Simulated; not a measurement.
Reactions of CH8O2Si2, SMILES `OC[SiH](O)[SiH3]`.

Program: an electronic-structure code. Geometries: PBE0-D4/def2-TZVP. ΔE: electronic, gas phase. CBS: MP2 limit from def2 TZ/QZ plus the TZ coupled-cluster correction, frozen cores. This one scheme is used for every species. One conformer a species, not always the lowest.

```
                                                               reaction  CCSD/CBS(def2) (kJ/mol)
            `OC[SiH](O)[SiH3]` + `CSC=N` → `C[SiH](O)[SiH3]` + `N=CSCO`                      -28
      `OC[SiH](O)[SiH3]` + `C=NB(F)F` → `OC[SiH](O)F` + `C=NB(F)[SiH3]`                      -19
  `OC[SiH](O)[SiH3]` + `[OH][AlH2]` → `O[SiH]([SiH3])[O][AlH2]` + CH₃OH                     -149
                   `OC[SiH](O)[SiH3]` + PH₃ → `O[SiH]([SiH3])P` + CH₃OH                      -40
   `OC[SiH](O)[SiH3]` + `CBN[SiH3]` → `CBN([SiH3])[SiH3]` + `OC[SiH2]O`                      -45
                  `OC[SiH](O)[SiH3]` + HCl → `O[SiH]([SiH3])Cl` + CH₃OH                     -127
`OC[SiH](O)[SiH3]` + `O=CO[SiH2]F` → `F[SiH2]O[SiH3]` + `O=C[SiH](O)CO`                      -93
      `OC[SiH](O)[SiH3]` + `O=CC(F)S` → `O=C[SiH](O)CO` + `FC([SiH3])S`                       -3
  `OC[SiH](O)[SiH3]` + `C=C(C=O)CC` → `C=C([SiH3])CC` + `O=C[SiH](O)CO`                       19
   `OC[SiH](O)[SiH3]` + `C#C[SiH2]S` → `C#C[SiH2]S[SiH3]` + `OC[SiH2]O`                      -71
```

Problem. Give the CCSD(T)/CBS values in the same order. (Estimate.)

Solution. The program gave: -30, -20, -144, -41, -44, -125, -88, -2, 20, -71 kJ/mol.

Largest T1 diagnostic: 0.015, for `O=CO[SiH2]F`.

Wall-clock times of runs on species here (2 to 15 atoms): PBE0-D4/def2-TZVP relaxation (26 runs), 0.65 s to 3.4 min each on 2 to 4 threads, plus one NVIDIA H100 GPU for one of the runs; PBE0-D4/def2-TZVP vibrational analysis (21 runs), 1.5 s to 3.5 min each on 2 to 4 threads, plus one NVIDIA H100 GPU for one of the runs. They ran on various AMD EPYC, Arm Neoverse and Intel Xeon processors (where recorded). Some hosts and some GPUs were shared, so the times are rough. The program was a development build.
